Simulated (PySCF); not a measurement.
## Static response to an electric field

Compound: Al(SMe)3, C₃H₉AlS₃.
Geometry (PBE0-D3(BJ)/def2-SVP, Å), atoms numbered from 1 in this order:
```xyz
16
C3H9AlS3 angstrom
Al     0.0064   -0.0028    0.0036
S      1.3598    0.9873   -1.3842
C      2.0806   -0.4367   -2.2828
H      1.7104   -1.4032   -1.9143
H      3.1715   -0.4066   -2.1642
H      1.8274   -0.3446   -3.3472
S     -1.2199    1.1814    1.3556
C     -0.7114    2.8908    0.9442
H     -0.2420    3.3415    1.8286
H     -1.6090    3.4637    0.6770
H     -0.0031    2.9332    0.1055
S     -0.1313   -2.1758    0.0406
C     -1.3780   -2.4600    1.3519
H     -0.9142   -3.0497    2.1534
H     -2.2136   -3.0268    0.9205
H     -1.7680   -1.5257    1.7781
```

Level: wB97X-D/def2-SVPD (PySCF), static field, nuclei fixed, core orbitals frozen in the response. The polarisability tensor in these axes (au):

```
x   117.21   1.44 -24.69
y     1.44 143.79   1.34
z   -24.69   1.34 120.71
```

Task: Diagonalise the tensor; give its mean and Δα, where Δα² is half the sum of the squared differences of the eigenvalues.

Result: Principal values 94.12, 143.71 and 143.87 au; mean 127.23 au = 18.85 Å³ = 20.98 × 10⁻⁴⁰ C²·m²/J; Δα = 49.67 au (39 % of the mean).

Task: What is the dipole moment?

Result: 0.00 D at this geometry.

Task: What would n − 1 = 2πNα be for an ideal gas of these molecules at 350 K and 1 atm, electronic part alone?

Result: N = p/kT = 2.0968 × 10¹⁹ cm⁻³, so n − 1 = 2π × N × 18.85 × 10⁻²⁴ cm³ = 2484 × 10⁻⁶ at long wavelengths, for an ideal gas.

Task: Give the eigenvalues of the traceless quadrupole moment Θ = ½Σq(3rr − r²1), origin at the centre of nuclear charge.

Result: -4.47, 2.19, 2.28 D·Å. With no charge and no dipole, the values don't depend on the origin. The electronic extent ⟨r²⟩ about the same centre is 2007 bohr², a root-mean-square distance of 2.53 Å for the 88 electrons.

Task: Molar refractivity from α?

Result: Lorentz–Lorenz: R = (4π/3)N_A α = 2.5225 cm³/(mol·Å³) × 18.85 Å³ = 47.6 cm³/mol, in the limit of long wavelengths.

Task: Find the Langevin capture rate constant for H3O+ (19.018 u) meeting this molecule (167.968 u), k = 2.342 × 10⁻⁹ cm³/s × √(α in Å³ / reduced mass in u).

Result: The reduced mass is 17.08 u, so k = 2.46 × 10⁻⁹ cm³/s.

Task: Sum over states: ᾱ = Σ f/ω², ω in Eh. What share falls to these 15 lowest TDDFT singlets (eV, f)? 5.53, 0.0000; 5.54, 0.0000; 5.68, 0.0009; 5.96, 0.0024; 5.97, 0.0031; 6.05, 0.0676; 6.05, 0.0666; 6.38, 0.1280; 6.72, 0.0001; 6.81, 0.0006; 6.82, 0.0006; 6.90, 0.2590; 6.91, 0.2615; 6.99, 0.0198; 7.05, 0.0004.

Result: They add up to 13.59 au, 10.7 % of the 127.23 au; the largest single term is 4.06 au, from the state at 6.91 eV. Terms in order: 0.00, 0.00, 0.02, 0.05, 0.06, 1.37, 1.35, 2.33, 0.00, 0.01, 0.01, 4.02, 4.06, 0.30, 0.01 au. Higher excitations give the rest. The strengths listed sum to 0.811.

Geometry: PBE0-D3(BJ)/def2-SVP, one conformer, isolated molecule.

The run behind these numbers computed excited states as well. Time: 75 s of wall time (with the writing of density and orbital grids); peak memory 1.1 GiB. Hardware: one thread, Arm Neoverse V1 (aarch64), on a shared host.

Note: wB97X-D ran without an empirical dispersion term, which enters the total energy and its gradient alone.
